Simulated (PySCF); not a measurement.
C₃H₅FO₂, SMILES OC([C@H](C)F)=O.

Geometry: PBE0-D3(BJ)/def2-SVP. The values are those of a single conformer.

These are M06-2X/def2-TZVP (PySCF) values and carry that method's errors.

Isolated molecule, no solvent.

Q: Estimate the frontier levels, gap, dipole moment and polarisability. (Estimate from the structure and the level; the computed values follow.)

A: 
```yaml
highest_occupied_level: -10.03 eV
lowest_empty_level: 0.84 eV
orbital_gap: 10.87 eV
dipole_moment: 0.23 D
quadrupole, principal values (traceless, Buckingham form, about the centre of nuclear charge): -13.38, 2.41, 10.97 D·Å
mean_static_polarisability: 42.6 bohr³ (6.31 Å³)
polarisability_principal_values: 35.1, 44.6, 48.0 bohr³
```
